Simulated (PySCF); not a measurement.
**Highest orbital energy against ionisation energy along group 16**

Calculated with PySCF 2.14, no spin-orbit coupling. Each cell gives −ε(HOMO) / ΔSCF in eV; NIST values include spin-orbit coupling, (s) semi-empirical, (t) theoretical.

```json
{"species": "O²⁺ (aug-cc-pCVTZ-DK with one added diffuse shell each of s, p, d, f type, spin-free X2C)", "UHF": "55.755 / 54.579", "LDA": "44.959 / 55.391", "PBE": "45.045 / 55.243", "PBE0": "47.876 / 55.278", "r2SCAN": "46.102 / 55.580", "NIST (lowest levels)": "54.936 (s)"}
{"species": "S²⁺ (aug-cc-pCVTZ-DK with one added diffuse shell each of s, p, d, f type, spin-free X2C)", "UHF": "34.717 / 34.150", "LDA": "28.849 / 34.869", "PBE": "28.947 / 34.825", "PBE0": "30.573 / 34.868", "r2SCAN": "29.477 / 35.022", "NIST (lowest levels)": "34.86 ± 0.04 (s)"}
{"species": "Te²⁺ (aug-cc-pwCVTZ-DK3 with one added diffuse shell each of s, p, d, f type, spin-free X2C)", "UHF": "27.353 / 26.957", "LDA": "23.076 / 27.719", "PBE": "22.984 / 27.485", "PBE0": "24.271 / 27.555", "r2SCAN": "23.415 / 27.680", "NIST (lowest levels)": "27.84 ± 0.04"}
{"species": "Po²⁺ (aug-cc-pwCVTZ-DK3 with one added diffuse shell each of s, d, f type, spin-free X2C)", "UHF": "25.997 / 25.628", "LDA": "21.982 / 26.401", "PBE": "21.847 / 26.137", "PBE0": "23.078 / 26.206", "r2SCAN": "22.259 / 26.295", "NIST (lowest levels)": "27.3 ± 0.7 (s)"}
```

Question: How far is −ε(HOMO) from ΔSCF on average for each method, and why?

Answer: UHF 0.63 eV; LDA -6.38 eV; PBE -6.22 eV; PBE0 -4.53 eV; r2SCAN -5.83 eV. Hartree-Fock orbital energies lack relaxation and so exceed the ΔSCF value; semilocal functionals have convex E(N) from self-interaction, so their HOMO lies far too high; exact exchange moves hybrids part of the way back.
